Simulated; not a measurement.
The numbers below are computed, except where a source is named.
Species: Cd9+. Configuration: [Kr] 4d3. Code: a radial shooting solver on a logarithmic mesh with Libxc functionals. Model: scalar-relativistic Kohn-Sham, MS2 meta-GGA, spin-polarised, spherical densities, finite nucleus; open shells are filled with parallel spins first (spin-orbit coupling, left out, can overturn this in heavy ions); meta-GGA in the generalised Kohn-Sham scheme; Fermi nuclear charge, rms radius 4.6087 fm.

Local quantities along the radius. ELF = 1/(1 + alpha^2) is the electron localisation function; alpha = (tau - tau_W)/tau_unif compares the Pauli kinetic energy density with that of the uniform gas (summed over spins); 4 pi r^2 rho is in e/bohr. tau is taken from the large components.

r (bohr)	ELF	alpha	4 pi r^2 rho
0.001572	0.999	0.02294	2.978
0.002064	0.999	0.02368	4.728
0.002688	0.999	0.02513	7.301
0.003528	0.999	0.02767	11.21
0.00463	0.999	0.03182	16.78
0.006078	0.999	0.03859	24.31
0.007978	0.998	0.05002	33.73
0.01047	0.995	0.07047	44.26
0.01363	0.988	0.1085	53.83
0.0179	0.965	0.1908	60.40
0.02349	0.874	0.3793	61.33
0.03083	0.611	0.7978	57.13
0.04047	0.346	1.376	53.15
0.05312	0.356	1.345	56.89
0.06973	0.600	0.8170	69.25
0.0908	0.758	0.5656	78.19
0.1192	0.677	0.6909	71.15
0.1564	0.359	1.337	55.43
0.2053	0.372	1.299	53.90
0.2695	0.697	0.6588	62.96
0.3538	0.764	0.5553	53.60
0.4606	0.429	1.153	29.19
0.6046	0.217	1.900	17.12
0.7936	0.714	0.6322	17.32
1.042	0.791	0.5134	12.00
1.367	0.501	0.9975	4.037
1.795	0.082	3.342	0.6184
2.337	0.003	17.70	0.04270
3.068	0.000	190.8	0.0009030

On this mesh the ELF has minima near r = 0.046, 0.18, 0.60 bohr, which separate the shells, and maxima near 0.091 (0.76), 0.31 (0.77), 0.91 (0.81).

Run time: the run behind this took 0.21 s of wall time on one thread (processor not recorded).
